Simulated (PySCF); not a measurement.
A mixed set of molecules. Computed, not measured: TDDFT B3LYP/def2-SVPD, vertical, gas phase, core orbitals frozen in the response, def2 core potentials past Kr (PySCF 2.14.0, density-fitted response routines). Geometries: PBE0-D3(BJ)/def2-SVP; one conformer of each isolated species. Triplets are in the Tamm–Dancoff approximation. Atoms past krypton carry core potentials; spin–orbit coupling is left out.

**Question.** Rank by computed S1–T1 gap, lowest first.
A. `OB(O)C1=CCC=C1`
B. `CCC[C@@H]1C[O][GeH2][O]1`
C. `C/C=C/C#CB(O)O`
D. `[O+]#[C-]->[Co]([I])(<-[C-]#[O+])(<-[C-]#[O+])<-[C-]#[O+]`

**Answer.** B (0.22 eV), D (0.58 eV), C (1.49 eV), A (1.72 eV).

```csv
SMILES,S1−T1 (eV),S1 (eV),T1 (eV),S1 mainly,T1 mainly,f(S1)
CCC[C@@H]1C[O][GeH2][O]1,0.22,6.08,5.86,H→L (99%),H→L (92%),0.003
[O+]#[C-]->[Co]([I])(<-[C-]#[O+])(<-[C-]#[O+])<-[C-]#[O+],0.58,2.36,1.78,H→L (86%),H→L (73%),0.000
C/C=C/C#CB(O)O,1.49,4.66,3.16,H-1→L (66%),H→L (95%),0.077
OB(O)C1=CCC=C1,1.72,4.65,2.93,H→L (97%),H→L (95%),0.040
```

H and L stand for HOMO and LUMO. For `C/C=C/C#CB(O)O` the leading configurations of S1 and T1 differ. Singlets come from full response and triplets from the Tamm–Dancoff approximation.

Time and hardware: 4 timed runs behind this (TDDFT B3LYP/def2-SVPD; inputs of 10 to 20 atoms) needed 3.1 to 9.1 min of wall time each, on one thread of various Arm Neoverse and Intel Xeon processors. The hosts were shared, so the times are rough.
